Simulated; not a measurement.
Values are calculated unless marked as measured or tabulated.
All-electron atom: Ds I in [Rn] 5f14 6d9 7s1 (a chosen configuration; the ground configuration is not known).

Code: a radial shooting solver on a logarithmic mesh with Libxc functionals. Model: scalar-relativistic Kohn-Sham, r2SCAN, spin-polarised, spherical densities, finite nucleus; open shells are filled with parallel spins first (spin-orbit coupling, left out, can overturn this in heavy ions); meta-GGA in the generalised Kohn-Sham scheme; Fermi nuclear charge, rms radius 6.05 fm (estimated from 0.836 A^(1/3) + 0.57 fm).

Energy parts (eV):
part                       energy
total                 -1215806.07
kinetic                1584237.65
electron-nucleus      -3218215.86
Hartree                 436100.21
exchange-correlation    -17928.06

Orbitals (lengths in bohr, moments of r in powers of bohr):
orbital,occ.,eigenvalue (eV),<r^4>,<1/r>
1s up,1,-183101.6,6.992e-08,178.5
1s down,1,-183101.6,6.992e-08,178.5
2s up,1,-36979.80,8.616e-06,42.19
2s down,1,-36979.75,8.616e-06,42.19
2p up,3,-28144.63,0.00001010,30.61
2p down,3,-28144.59,0.00001010,30.61
3s up,1,-9873.663,0.0003056,15.11
3s down,1,-9873.647,0.0003056,15.11
3p up,3,-7504.730,0.0004421,11.97
3p down,3,-7504.714,0.0004421,11.97
3d up,5,-6005.180,0.0003559,10.80
3d down,5,-6005.147,0.0003559,10.80
4s up,1,-2793.915,0.005723,6.605
4s down,1,-2793.870,0.005723,6.605
4p up,3,-2025.377,0.009099,5.433
4p down,3,-2025.339,0.009099,5.433
4d up,5,-1451.960,0.01111,4.863
4d down,5,-1451.912,0.01111,4.863
4f up,7,-912.1636,0.01029,4.502
4f down,7,-912.1164,0.01029,4.502
5s up,1,-706.3445,0.08552,3.100
5s down,1,-706.2385,0.08553,3.100
5p up,3,-454.1318,0.1533,2.559
5p down,3,-454.0387,0.1533,2.559
5d up,5,-247.0622,0.2677,2.184
5d down,5,-246.9652,0.2676,2.184
5f up,7,-56.5314,0.7590,1.730
5f down,7,-56.3774,0.7510,1.731
6s up,1,-119.7686,1.624,1.391
6s down,1,-119.5194,1.609,1.393
6p up,3,-54.1604,4.384,1.060
6p down,3,-53.5880,4.239,1.066
6d up,5,-6.3708,37.36,0.6749
6d down,4,-5.1457,39.34,0.6807
7s up,1,-8.8862,92.89,0.4881
7s down,0,-7.1178,110.0,0.4769

The highest occupied level is 6d down at -5.146 eV. The configuration is held as typed, so some empty levels lie below it. The density falls to 0.001 e/bohr^3 at r = 4.40 bohr. The electron density at the nucleus is 3.361e+07 e/bohr^3 (large components only).

Cost: the calculation behind this took 0.45 s on one thread (processor not recorded).
